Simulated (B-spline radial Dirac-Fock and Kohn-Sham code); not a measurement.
Magnetic form factor of the 4f shell of Pu³⁸⁺

System: the Pu³⁸⁺ ion, configuration 1s2 2s2 2p6 3s2 3p6 3d10 4s2 4p6 4d10 4f10.

The computed values come from a B-spline atomic structure program: Dirac-Fock densities. ⟨j_K⟩ is the integral of the 4f radial density with the spherical Bessel function j_K(4πsr), s = sin θ/λ.

Hund's rules give S = 2, L = 6, J = 8 for 4f10, so g = 1.250, and the dipole approximation is F = ⟨j0⟩ + C₂⟨j2⟩ with C₂ = (2 − g)/g = 0.600.

```csv
s (Å⁻¹),⟨j0⟩,⟨j2⟩,⟨j4⟩,⟨j6⟩,F (dipole)
0,1.0000,0.0000,0.0000,0.0000,1.0000
0.08,0.9947,0.0021,0.0000,0.0000,0.9960
0.1,0.9918,0.0033,0.0000,0.0000,0.9938
0.11,0.9901,0.0040,0.0000,0.0000,0.9925
0.13,0.9862,0.0055,0.0000,0.0000,0.9895
0.16,0.9792,0.0083,0.0000,0.0000,0.9841
0.18,0.9737,0.0105,0.0000,0.0000,0.9800
0.21,0.9644,0.0142,0.0001,0.0000,0.9728
0.25,0.9498,0.0198,0.0002,0.0000,0.9618
0.29,0.9331,0.0264,0.0003,0.0000,0.9489
0.34,0.9092,0.0356,0.0005,0.0000,0.9305
0.4,0.8765,0.0481,0.0010,0.0000,0.9053
0.46,0.8399,0.0617,0.0017,0.0000,0.8769
0.54,0.7860,0.0813,0.0031,0.0001,0.8348
0.63,0.7202,0.1044,0.0054,0.0002,0.7828
0.73,0.6428,0.1301,0.0090,0.0004,0.7208
0.86,0.5399,0.1614,0.0156,0.0010,0.6367
1,0.4318,0.1899,0.0250,0.0021,0.5458
1.16,0.3181,0.2135,0.0382,0.0042,0.4462
1.36,0.1980,0.2278,0.0570,0.0086,0.3347
1.59,0.0945,0.2245,0.0786,0.0161,0.2292
```

Radial moments of the shell: ⟨r²⟩ = 0.1116, ⟨r⁴⟩ = 0.02029, ⟨r⁶⟩ = 0.005485 in powers of bohr.
